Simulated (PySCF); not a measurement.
Vertical excitation energies

Compound: C6H7ClOSi.
InChI=1S/C6H7ClOSi/c1-4(8)5-2-3-6(7)9-5/h2-3H,9H2,1H3

The calculation used TDDFT CAM-B3LYP/def2-SVPD, vertical, gas phase, core orbitals frozen in the response in PySCF 2.14.0, density-fitted response routines. One conformer (not necessarily the lowest) at the GFN2-xTB geometry, without solvent, vibrations or thermal averaging. Torsions of this conformer, `[CH3:1][C:2](=[O:3])[C:4]1=[CH:5][CH:6]=[C:7]([Cl:8])[SiH2:9]1`: C1–C2–C4–C5 0°.

Task: Predict the UV-vis stick spectrum at this level.

Result: 

```
state  E (eV)  E (hartree)       f  symmetry  main configurations (H = HOMO, L = LUMO)
   S1    3.71       0.1363  0.0003         –                H-1→L (84%), H-1→L+2 (14%)
   S2    3.77       0.1385   0.216        A′                                 H→L (97%)
   S3    4.75       0.1745  0.0000         –                               H-2→L (88%)
   S4    5.78       0.2124  0.0022        A″                               H-4→L (80%)
   S5    6.16       0.2265   0.041        A′                  H→L+2 (70%), H-3→L (24%)
   S6    6.24       0.2294  0.0003         –  H-1→L+2 (62%), H-1→L (13%), H-1→L+8 (9%)
   S7    6.32       0.2324  0.0005         –                               H→L+1 (78%)
   S8    6.44       0.2368  0.0001         –                               H→L+3 (82%)
```

Triplets (Tamm–Dancoff): T1 2.16 eV, H→L (93%); T2 3.28 eV, H-1→L (77%), H-1→L+2 (19%); T3 4.30 eV, H-3→L (47%), H→L+2 (36%).

The lowest singlet comes at 334 nm (358 kJ/mol) in the ultraviolet; it is dark (f under 0.0005); its leading configuration is HOMO-1→LUMO (84%). The strongest level in the table is S2 at 3.77 eV (329 nm, f = 0.216). Löwdin shares by element: HOMO carbon 56% or more, chlorine 17% (atoms not listed hold the other 26%); LUMO carbon 62% or more (atoms not listed hold the other 38%). The listed states span 2.73 eV, and the widest gap between neighbours is 1.03 eV (S3 to S4). Of the 8 states listed, 2 reach f = 0.01 and 4 stay under 0.0005. Orbital energies (eV): HOMO-3 -10.75, HOMO-2 -9.80, HOMO-1 -8.97, HOMO -8.14, LUMO -1.56, LUMO+1 0.95, LUMO+2 0.97. Symmetry labels in Cs follow from the direction of the transition dipole and are given only for states with f of 0.002 or more. The window holds the lowest 8 singlets.

On one thread, Intel Xeon Platinum 8259CL at 2.50 GHz (x86_64), shared host with 32 logical CPUs at a one-minute load of 12, this took 88 s of wall time (with the writing of density and orbital grids) and 1.1 GiB of memory at its peak.
